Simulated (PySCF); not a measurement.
Species: CH₄BrNSi.
Atom-mapped SMILES: `[CH2:1]=[N:2][SiH2:3][Br:4]` (hydrogens: H5, H6 on C1; H7, H8 on Si3)

The calculation used PBE0-D3(BJ)/def2-SVP geometry optimisation, gas phase in PySCF.

What internal coordinates does the optimisation give?

| bond | length (Å) | order |
| --- | --- | --- |
| C1=N2 | 1.263 | double |
| N2–Si3 | 1.748 | single |
| Si3–Br4 | 2.218 | single |
| C1–H5 | 1.106 | single |
| C1–H6 | 1.112 | single |
| Si3–H7 | 1.497 | single |
| Si3–H8 | 1.485 | single |

Orders are formal, as drawn. A selection of angles:
| angle | degrees |
| --- | --- |
| N2–C1–H5 | 120.3 |
| N2–C1–H6 | 124.7 |
| H5–C1–H6 | 115.0 |
| C1–N2–Si3 | 123.8 |
| N2–Si3–Br4 | 107.8 |
| N2–Si3–H7 | 112.8 |
| N2–Si3–H8 | 108.6 |
| Br4–Si3–H7 | 107.9 |
| H7–Si3–H8 | 111.3 |

Torsions: C1–N2–Si3–Br4 118° (anticlinal). The mirror-image conformer, all signs reversed, is as good.

Si3 (SiH2 silicon) is tetrahedral (angles from 107.8° to 112.8°).

Point group: C1 (no symmetry element, even within 0.4 Å). Whether it is a minimum is left open (no frequencies). The numbers are those of one conformer.

Time and hardware: the PBE0-D3(BJ)/def2-SVP geometry optimisation behind this (8 atoms in its input) took 50 s of wall time on one thread of Intel Xeon Platinum 8175M, with a peak memory of 0.41 GiB. The host was shared with other jobs, which can slow a run.
